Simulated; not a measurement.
Am33+, 62 electrons, occupied as [Kr] 4d10 4f14 5s2.

Calculated with a radial shooting solver on a logarithmic mesh with Libxc functionals: non-relativistic Kohn-Sham, TPSS, spin-polarised, spherical densities, point nucleus; meta-GGA in the generalised Kohn-Sham scheme; relativity is left out, which matters for an element this heavy.

Energy parts (hartree):
| part | energy |
|---|---|
| total | -27204.7389 |
| kinetic | 27200.8471 |
| electron-nucleus | -62190.8195 |
| Hartree | 8204.5725 |
| exchange-correlation | -419.3390 |

Orbitals (lengths in bohr, moments of r in powers of bohr):
orbital  occ.  eigenvalue (hartree)      <r>      <r^2>
1s          2             -3985.295  0.01591  0.0003381
2s          2             -725.6134  0.06648   0.005176
2p          6             -703.9077  0.05605   0.003798
3s          2             -211.0203   0.1648    0.03093
3p          6             -200.3684   0.1562    0.02817
3d         10             -180.5853   0.1351    0.02122
4s          2             -79.21050   0.3459     0.1343
4p          6             -74.20191   0.3441     0.1338
4d         10             -64.89802   0.3373     0.1301
4f         14             -52.04237   0.3173     0.1160
5s          2             -40.13265   0.6402     0.4557

The highest occupied level is 5s at -1092.1 eV. Summed over all electrons, <r^2> = 5.384 bohr^2, which gives a Langevin (diamagnetic) susceptibility term of -4.26 x 10^-6 cm^3/mol. The electron density at the nucleus is 6.201e+05 e/bohr^3.

Cost: the run behind this took 0.22 s of wall time on one thread (processor not recorded).
